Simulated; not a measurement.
Q: The mean radii <r> (bohr) of the occupied orbitals of an atom or ion are listed with their occupations. Method: scalar-relativistic Kohn-Sham, BLYP, spin-unpolarised, spherical densities, finite nucleus; Fermi nuclear charge, rms radius of each element as measured or else 0.836 A^(1/3) + 0.57 fm; computed with a radial shooting solver on a logarithmic mesh with Libxc functionals.

| orbital | occ. | <r> |
|---|---|---|
| 1s | 2 | 0.01433 |
| 2s | 2 | 0.06020 |
| 2p | 6 | 0.05561 |
| 3s | 2 | 0.1552 |
| 3p | 6 | 0.1586 |
| 3d | 10 | 0.1440 |
| 4s | 2 | 0.3364 |
| 4p | 6 | 0.3601 |
| 4d | 10 | 0.3730 |
| 4f | 14 | 0.3689 |
| 5p | 6 | 0.7330 |
| 6p | 2 | 1.267 |

Name the element and its charge.

A: Z = 89, actinium, charge +21: Ac21+ in [Kr] 4d10 4f14 5p6 6p2. The 1s radius gives Z: for a bare nucleus <r> = (2 gamma + 1)/(2Z) with gamma = sqrt(1 - (Z/c)^2), 0.01416 bohr for Z = 89, and screening makes it slightly larger (0.01433 here). The occupations add up to 68, and the charge is Z minus that.

The run behind this took 0.13 s of wall time on one thread (processor not recorded).
